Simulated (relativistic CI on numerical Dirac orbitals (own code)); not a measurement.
**Slater and spin-orbit integrals, Sg⁴⁹⁺**

These numbers are calculated, not measured: Dirac-Coulomb-Breit CI, KLI orbitals optimised for each configuration, QED by a radiative potential, unscaled Slater integrals (own radial code, finite nucleus).

Slater integrals F^k, G^k are unscaled and averaged over j, outside the closed core [Ar] 3d10; ζ comes from projecting the Hamiltonian with its Breit term on Σ l·s of the shell.

- 4s2.4p6.4d10.4f11: F^2(4f,4f) = 410700, F^4(4f,4f) = 268700, F^6(4f,4f) = 196830, ζ(4f) = 65954 cm⁻¹; <r>(4f) = 0.2576, <r^2>(4f) = 0.07561 (bohr units).
- 4s2.4p6.4d9.4f12: ζ(4d) = 318060, F^2(4f,4f) = 410170, F^4(4f,4f) = 268340, F^6(4f,4f) = 196550, F^2(4d,4f) = 364390, F^4(4d,4f) = 236380, G^1(4d,4f) = 371480, G^3(4d,4f) = 256250, G^5(4d,4f) = 188270, ζ(4f) = 65582 cm⁻¹; <r>(4d) = 0.2755, <r^2>(4d) = 0.08701, <r>(4f) = 0.2578, <r^2>(4f) = 0.07577 (bohr units).
- 4s2.4p6.4d10.4f10.5s: F^2(4f,4f) = 413060, F^4(4f,4f) = 270350, F^6(4f,4f) = 198070, ζ(4f) = 66820, G^3(4f,5s) = 58355 cm⁻¹; <r>(4f) = 0.2563, <r^2>(4f) = 0.07485, <r>(5s) = 0.4499, <r^2>(5s) = 0.2263 (bohr units).

Averages of the first 10 configurations, taken without configuration mixing, which lowers the lowest level and can move excited configurations by several eV; other configurations of the list can lie among them:

| Configuration | Parity | States | Average energy above the lowest level (eV) |
| --- | --- | --- | --- |
| 4s2.4p6.4d10.4f11 | odd | 364 | 47.9 |
| 4s2.4p6.4d9.4f12 | even | 910 | 539.8 |
| 4s2.4p6.4d10.4f10.5s | even | 2002 | 469.8 |
| 4s2.4p6.4d8.4f13 | odd | 630 | 1035.6 |
| 4s2.4p6.4d10.4f9.5s2 | odd | 2002 | 908.5 |
| 4s2.4p5.4d10.4f12 | odd | 546 | 1128.9 |
| 4s2.4p6.4d10.4f10.5p | odd | 6006 | 710.7 |
| 4s2.4p6.4d10.4f10.5d | even | 10010 | 955.9 |
| 4s2.4p4.4d10.4f13 | odd | 210 | 2211.0 |
| 4s.4p6.4d10.4f12 | even | 182 | 1726.5 |

Run time: the calculation behind this took 3 s on one thread (processor not recorded).
